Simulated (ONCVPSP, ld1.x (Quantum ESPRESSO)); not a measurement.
Pseudopotentials across the periodic table

Generated with ld1.x 7.5 (TM, RRKJ, ultrasoft, PAW), atompaw 4.2 or ONCVPSP 4.0.1. The cutoff is in Ry: for ld1.x and atompaw files where the sum of valence levels is converged to 10 mRy in a Bessel basis, for ONCV files where the hardest occupied wave has 1 mHa per electron of residual kinetic energy. The error is the largest all-electron minus pseudo excitation energy over each file’s own test configurations (ionisations up to +4, promotions, holes and added fractions of an electron), all of which were solved. The labels leave out finer settings (local radius, basis sizes, second energies), which also bear on the numbers. Spin-polarised tests are not counted. The rows are a selection from randomly drawn settings: files with unsolved tests, undetermined cutoffs or missed reference levels are left out.

A true bound ghost makes a file unfit for plane-wave use even where its test errors are small: the radial tests pick states by their node count and pass the ghost by.

| element | potential | cutoff (Ry) | largest error (meV) | bound ghosts |
| --- | --- | --- | --- | --- |
| Ne | RRKJ, LDA (PZ), scalar-relativistic, rc 0.55/0.95/0.95 (spd), local smoothed, core correction no, reference 2s2 2p6 | 160 | +780 | none |
| S | TM, PBEsol, scalar-relativistic, rc 1.50/1.05/1.45 (spd), local d, core correction yes, reference 3s2 3p1 | 100 | +132 | none |
| Ti | ONCV, PBE, scalar-relativistic, rc 2.98/2.20/1.55/1.95 (spdf), local d, core correction no, reference 3p6 3d2 4s1.5 4p0.5, qcut 2.4/5.5/9.9/5.5, projectors 1/2/0/3 | 73 | +1.3 | s |
| Rh | TM, PBEsol, scalar-relativistic, rc 1.85/3.75/1.75 (spd), local s, core correction yes, reference 4d8 5s1 5p0 | 55 | -1780 | none |
| Dy | ONCV, PBE, fully relativistic, rc 1.95/2.55/3.65 (spd), local smoothed, core correction yes, reference 5s2 5p6 5d1 6s1.75 6p0.25, qcut 6/6.6/4.8, projectors 2/2/2 | 27 | -615 | none |
| Po | ONCV, PBEsol, fully relativistic, rc 1.80/2.50/1.10 (spd), local smoothed, core correction no, reference 5d10 6s2 6p4, qcut 3/2.6/7.9, projectors 2/2/2 | 75 | -35 | s, p3/2, p1/2 |

Problem. Fill in the row for Ar: ONCV, PBEsol, scalar-relativistic, rc 0.80/0.50 (sp), local smoothed, core correction yes, reference 2s2 2p6 3s2 3p6, qcut 19/35.1, projectors 2/2.

Solution. cutoff 748 Ry, largest error -531 meV, bound ghosts: none.

Timing: 7 timed runs behind this needed 2.3 to 11 s of wall time each (median 4.4 s), on one thread (processor not recorded).
